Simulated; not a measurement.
Values are calculated unless marked as measured or tabulated.
Neutral radon, configuration [Rn]. Code: a radial shooting solver on a logarithmic mesh with Libxc functionals. Model: Dirac Kohn-Sham, PBE, spin-unpolarised, spherical densities, finite nucleus; Fermi nuclear charge, rms radius 5.6915 fm.

Normalised radial functions P(r) = r R(r) (large component), r in bohr:

r	6p1/2	6p3/2
0.001965	0.0111	0.0024
0.002288	0.0130	0.0031
0.002663	0.0153	0.0041
0.003125	0.0182	0.0055
0.003638	0.0215	0.0071
0.004236	0.0255	0.0093
0.004931	0.0302	0.0120
0.00574	0.0358	0.0154
0.006683	0.0424	0.0198
0.00778	0.0501	0.0251
0.009057	0.0589	0.0316
0.01054	0.0689	0.0394
0.01227	0.0797	0.0486
0.01429	0.0912	0.0590
0.01664	0.1027	0.0705
0.01937	0.1133	0.0824
0.02255	0.1216	0.0940
0.02625	0.1259	0.1038
0.03056	0.1240	0.1101
0.03557	0.1135	0.1105
0.04141	0.0923	0.1026
0.04821	0.0591	0.0840
0.05612	0.0141	0.0534
0.06534	-0.0397	0.0112
0.07667	-0.0987	-0.0419
0.08926	-0.1465	-0.0933
0.1039	-0.1736	-0.1349
0.121	-0.1675	-0.1541
0.1408	-0.1207	-0.1399
0.1639	-0.0352	-0.0873
0.1909	0.0738	-0.0019
0.2222	0.1780	0.0977
0.2587	0.2426	0.1823
0.3011	0.2375	0.2204
0.3506	0.1508	0.1896
0.4081	-0.0020	0.0883
0.4751	-0.1792	-0.0603
0.5531	-0.3240	-0.2125
0.6439	-0.3836	-0.3179
0.7496	-0.3276	-0.3360
0.8727	-0.1592	-0.2504
1.016	0.0845	-0.0752
1.183	0.3467	0.1503
1.377	0.5709	0.3769
1.603	0.7172	0.5610
1.881	0.7699	0.6779
2.19	0.7305	0.7066
2.549	0.6275	0.6634
2.968	0.4916	0.5689
3.455	0.3518	0.4483
4.022	0.2297	0.3254
4.682	0.1363	0.2176
5.451	0.0729	0.1332
6.346	0.0345	0.0736
7.387	0.0142	0.0361
8.6	0.0050	0.0154

6p1/2: eigenvalue -10.342 eV, 4 radial nodes at r = 0.0585, 0.173, 0.407, 0.967 bohr, <r> = 2.23 bohr, 90 % of the charge inside 3.31 bohr. 6p3/2: eigenvalue -6.791 eV, 4 radial nodes at r = 0.0677, 0.191, 0.448, 1.07 bohr, <r> = 2.60 bohr, 90 % of the charge inside 3.89 bohr.

Timing: the run behind this took 0.25 s (wall time) on one thread (processor not recorded).
